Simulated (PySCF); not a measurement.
**Orbital levels and atomic charges: C30H44**

System: C30H44 (flake graphane).

Cartesian coordinates (Å):
```
  1 C    -1.2594    0.7265   -0.2425
  2 C    -2.5192    1.4533    0.2374
  3 C    -3.7668    0.7182   -0.2483
  4 C    -3.7812   -0.7294    0.2384
  5 C    -2.5214   -1.4557   -0.2416
  6 C    -1.2610   -0.7278    0.2402
  7 C     2.5221    2.9101   -0.2406
  8 C     1.2613    3.6205    0.2475
  9 C     0.0009    2.9081   -0.2383
 10 C     0.0004    1.4532    0.2402
 11 C     1.2606    0.7280   -0.2438
 12 C     2.5208    1.4556    0.2386
 13 C     3.7810    0.7292   -0.2401
 14 C     1.2589   -0.7261    0.2394
 15 C     2.5193   -1.4531   -0.2390
 16 C     3.7660   -0.7177    0.2478
 17 C    -5.0320   -1.4636   -0.2447
 18 C    -5.0329   -2.9068    0.2463
 19 C    -3.7823   -3.6267   -0.2451
 20 C    -2.5224   -2.9095    0.2395
 21 C    -0.0007   -1.4535   -0.2422
 22 C    -0.0009   -2.9072    0.2392
 23 C     1.2592   -3.6223   -0.2451
 24 C     2.5081   -2.9014    0.2468
 25 C    -1.2590    3.6226    0.2470
 26 C    -2.5075    2.9023   -0.2464
 27 C     5.0343    2.9059   -0.2447
 28 C     3.7828    3.6253    0.2456
 29 C     5.0314    1.4625    0.2449
 30 C    -1.2610   -3.6206   -0.2458
 31 H    -1.2604    0.7277   -1.3392
 32 H    -2.5216    1.4553    1.3338
 33 H    -3.7917    0.7321   -1.3411
 34 H    -4.6603    1.2353    0.1103
 35 H    -3.7839   -0.7279    1.3349
 36 H    -2.5228   -1.4567   -1.3380
 37 H    -1.2603   -0.7280    1.3374
 38 H     2.5228    2.9146   -1.3371
 39 H     1.2626    3.6470    1.3404
 40 H     1.2603    4.6532   -0.1100
 41 H    -0.0010    2.9125   -1.3346
 42 H     0.0011    1.4537    1.3370
 43 H     1.2601    0.7284   -1.3410
 44 H     2.5207    1.4571    1.3349
 45 H     3.7851    0.7274   -1.3365
 46 H     1.2600   -0.7257    1.3361
 47 H     2.5231   -1.4563   -1.3353
 48 H     3.7888   -0.7300    1.3407
 49 H     4.6604   -1.2345   -0.1090
 50 H    -5.0559   -1.4537   -1.3372
 51 H    -5.9245   -0.9449    0.1129
 52 H    -5.0537   -2.9190    1.3387
 53 H    -5.9266   -3.4230   -0.1102
 54 H    -3.7849   -3.6521   -1.3376
 55 H    -3.7790   -4.6589    0.1123
 56 H    -2.5241   -2.9119    1.3360
 57 H    -0.0010   -1.4557   -1.3388
 58 H     0.0005   -2.9098    1.3355
 59 H     1.2605   -3.6497   -1.3375
 60 H     1.2584   -4.6541    0.1133
 61 H     2.5302   -2.9162    1.3393
 62 H     3.4016   -3.4175   -0.1112
 63 H    -1.2615    3.6491    1.3393
 64 H    -1.2581    4.6544   -0.1107
 65 H    -2.5294    2.9184   -1.3389
 66 H    -3.4013    3.4175    0.1121
 67 H     5.0574    2.9195   -1.3371
 68 H     5.9269    3.4218    0.1154
 69 H     3.7842    3.6482    1.3382
 70 H     3.7809    4.6585   -0.1092
 71 H     5.0536    1.4520    1.3373
 72 H     5.9241    0.9441   -0.1121
 73 H    -1.2606   -3.6501   -1.3386
 74 H    -1.2600   -4.6524    0.1143
```

Method: CAM-B3LYP/6-31G*, gas phase, PySCF, fitting set def2-universal-JFIT up to Ne and JKFIT beyond, grid level 1.

(1) Give the orbital energies near the gap.

(2) Give the partial charges of the non-hydrogen atoms.

Answers

(1) 
```json
{"orbital": "HOMO-4", "eV": "-9.50"}
{"orbital": "HOMO-3", "eV": "-8.95"}
{"orbital": "HOMO-2", "eV": "-8.60"}
{"orbital": "HOMO-1", "eV": "-7.98"}
{"orbital": "HOMO", "eV": "-7.88"}
{"orbital": "LUMO", "eV": "2.91"}
{"orbital": "LUMO+1", "eV": "3.70"}
{"orbital": "LUMO+2", "eV": "4.01"}
{"orbital": "LUMO+3", "eV": "4.01"}
```

(2) 
```
atom  Mulliken    IAO  Hirshfeld
  C1     -0.10  -0.10      -0.02
  C2     -0.09  -0.09      -0.02
  C3     -0.26  -0.24      -0.06
  C4     -0.09  -0.09      -0.02
  C5     -0.09  -0.10      -0.02
  C6     -0.10  -0.10      -0.02
  C7     -0.09  -0.09      -0.02
  C8     -0.26  -0.24      -0.06
  C9     -0.09  -0.09      -0.02
 C10     -0.10  -0.10      -0.02
 C11     -0.10  -0.10      -0.02
 C12     -0.09  -0.10      -0.02
 C13     -0.09  -0.09      -0.02
 C14     -0.10  -0.10      -0.02
 C15     -0.09  -0.09      -0.02
 C16     -0.26  -0.24      -0.06
 C17     -0.26  -0.24      -0.06
 C18     -0.26  -0.24      -0.06
 C19     -0.26  -0.24      -0.06
 C20     -0.09  -0.09      -0.02
 C21     -0.10  -0.10      -0.02
 C22     -0.09  -0.09      -0.02
 C23     -0.26  -0.24      -0.06
 C24     -0.26  -0.24      -0.06
 C25     -0.26  -0.24      -0.06
 C26     -0.26  -0.24      -0.06
 C27     -0.26  -0.24      -0.06
 C28     -0.26  -0.24      -0.06
 C29     -0.26  -0.24      -0.06
 C30     -0.26  -0.24      -0.06
```

The PySCF run behind this (74 atoms in its input) took 93 s of wall time on 4 threads of Intel Xeon Platinum 8259CL, with a peak memory of 2.6 GiB. The host was shared with other jobs.
